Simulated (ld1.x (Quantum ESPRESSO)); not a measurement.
## Building the PAW potential for hydrogen (H) (PBE, non-relativistic).

ld1.x (Quantum ESPRESSO) 7.5 input, shortened:

```
&input
   title='H', zed=1., rel=0, dft='PBE', iswitch=3,
   config='1s1 2p-2'
 /
 &inputp
   pseudotype=3, lpaw=.true., tm=.true., lloc=-1, rcloc=1.35,
   nlcc=.false.,
   which_augfun='BESSEL', rmatch_augfun=1.20
 /
4
1S  1  0   1.00   0.00  1.05  1.30  0.0
1S  1  0   0.00   3.80  1.05  1.30  0.0
2P  2  1  -2.00   0.35  1.30  1.45  0.0
2P  2  1  -2.00   3.00  1.30  1.45  0.0
 &test
   configts(1)='1s1'
 /
```

All-electron outer shells of the reference configuration (PBE, non-relativistic, ld1.x):

```json
{"shell": "1s", "level (eV)": "-6.49", "outermost node (bohr)": "–", "outermost maximum (bohr)": "1.03"}
```

Calculated quality:

```json
{
  "Cutoffs needed": "12 Ry and 21 Ry (the cutoffs (Ry, on a coarse ladder) from which the occupation-weighted sum of valence levels, in a spherical-Bessel basis at the reference potential, stays within 10 and 1 mRy of its value at 400 Ry)",
  "Ghost test": "no extra level below or beside the all-electron valence levels (s, p, d, f tested) (spherical-Bessel basis up to 400 Ry, 20 bohr box)",
  "Lowest eigenvalue of the overlap operator": "0.82 (s channel)"
}
```

Generation and tests took about 0.45 s on one core of a shared server CPU.
